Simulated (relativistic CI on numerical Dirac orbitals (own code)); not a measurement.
## Am LXXIII: q coefficients

Calculated at this level of theory: Dirac-Coulomb-Breit CI, orbitals from a KLI potential per configuration, derivatives by finite differences, unscaled Slater integrals, QED left out (own radial code, finite nucleus).

Configuration list (outside the closed core [Ne]): 3s2 3p6 3d5, 3s2 3p5 3d6, 3s2 3p4 3d7, 3s 3p6 3d6, 3p6 3d7, 3s 3p5 3d7, 3s2 3p6 3d4 4s, 3s2 3p6 3d3 4s2. Levels of other configurations are missing.

With x = (α/α₀)² − 1 an excitation energy changes as ω = ω₀ + qx; K = 2q/ω₀ is the relative enhancement. Terms are leading LS components, so labels can repeat.

Lowest level 3s2 3p6 3d5 2D_5/2.

```tsv
Level	ω₀ (cm⁻¹)	q (cm⁻¹)	K
3s2 3p6 3d5 6S_5/2	1722937	1.934e+06	2.24
3s2 3p6 3d5 4G_7/2	1840348	1.912e+06	2.08
3s2 3p6 3d5 2H_11/2	1842531	1.881e+06	2.04
3s2 3p6 3d5 4D_3/2	1871211	1.934e+06	2.07
3s2 3p6 3d5 2G_9/2	1919463	1.906e+06	1.99
3s2 3p6 3d5 2D_5/2	1971451	1.923e+06	1.95
3s2 3p6 3d5 2F_7/2	2016615	1.919e+06	1.9
3s2 3p6 3d5 2S_1/2	2039462	1.958e+06	1.92
3s2 3p6 3d5 2D_3/2	2244119	1.967e+06	1.75
3s2 3p6 3d5 6S_5/2	3550370	3.861e+06	2.18
3s2 3p6 3d5 4G_11/2	3641558	3.818e+06	2.1
3s2 3p6 3d5 4D_7/2	3650242	3.849e+06	2.11
3s2 3p6 3d5 4G_9/2	3668272	3.831e+06	2.09
3s2 3p6 3d5 2I_13/2	3687518	3.79e+06	2.06
3s2 3p6 3d5 4D_1/2	3745252	3.874e+06	2.07
3s2 3p6 3d5 4P_3/2	3752255	3.87e+06	2.06
3s2 3p6 3d5 2F_5/2	3758604	3.852e+06	2.05
3s2 3p6 3d5 2H_9/2	3810864	3.84e+06	2.02
3s2 3p6 3d5 2G_7/2	3838542	3.833e+06	2
3s2 3p6 3d5 2D_3/2	3866140	3.845e+06	1.99
3s2 3p6 3d5 4F_5/2	3874971	3.867e+06	2
3s2 3p6 3d5 2G_7/2	3941086	3.847e+06	1.95
3s2 3p6 3d5 4P_1/2	3948182	3.868e+06	1.96
```

At this charge energies of transitions that change n are usually good to better than 1 %, and those within a shell (Δn = 0) to a few per cent.
